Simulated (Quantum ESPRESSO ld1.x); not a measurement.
Results of a calculation; reference values are marked as such.
Species: Es. Configuration: [Rn] 5f11 7s2.

Code: ld1.x of Quantum ESPRESSO 7.5. Model: scalar-relativistic Kohn-Sham, LDA (Slater exchange, VWN5 correlation), spin-unpolarised, spherical densities, point nucleus.

Energy parts (hartree):
total: -33814.676
kinetic: 41296.699
electron-nucleus: -87039.683
Hartree: 12452.699
exchange-correlation: -524.392

Orbitals (lengths in bohr, moments of r in powers of bohr; <r^-3> diverges for s and p1/2; r(max) is where P^2 peaks):
| orbital | occ. | eigenvalue (hartree) | <r^-3> | <r^4> | r(max) |
|---|---|---|---|---|---|
| 1s | 2 | -5118.2381 | - | 1.303e-07 | 0.007041 |
| 2s | 2 | -984.9184 | - | 0.00001719 | 0.04290 |
| 2p | 6 | -793.6524 | 65370 | 0.00001708 | 0.03758 |
| 3s | 2 | -254.3214 | - | 0.0006054 | 0.1221 |
| 3p | 6 | -202.1953 | 16330 | 0.0007712 | 0.1270 |
| 3d | 10 | -162.3709 | 1685 | 0.0006019 | 0.1042 |
| 4s | 2 | -67.4250 | - | 0.01180 | 0.2710 |
| 4p | 6 | -50.4737 | 4464 | 0.01715 | 0.2938 |
| 4d | 10 | -35.3186 | 425.8 | 0.02108 | 0.2962 |
| 4f | 14 | -19.8813 | 97.98 | 0.02166 | 0.2534 |
| 5s | 2 | -15.4313 | - | 0.1931 | 0.5520 |
| 5p | 6 | -9.9992 | 1150 | 0.3294 | 0.6185 |
| 5d | 10 | -4.8324 | 91.72 | 0.6409 | 0.6906 |
| 6s | 2 | -2.1482 | - | 4.793 | 1.160 |
| 6p | 6 | -0.9096 | 167.3 | 14.23 | 1.419 |
| 5f | 11 | -0.1726 | 10.45 | 7.788 | 0.8480 |
| 7s | 2 | -0.1549 | - | 453.7 | 3.199 |

The highest occupied level is 7s at -4.214 eV. The density falls to 0.001 e/bohr^3 at r = 5.02 bohr. Summed over all electrons, <r^2> = 88.36 bohr^2, which gives a Langevin (diamagnetic) susceptibility term of -70 x 10^-6 cm^3/mol.

Run on one thread of a shared host, so times are rough (Intel(R) Xeon(R) Processor @ 2.60GHz): 0.88 s of CPU time, 0.91 s wall, 38 iterations on 2151 mesh points.
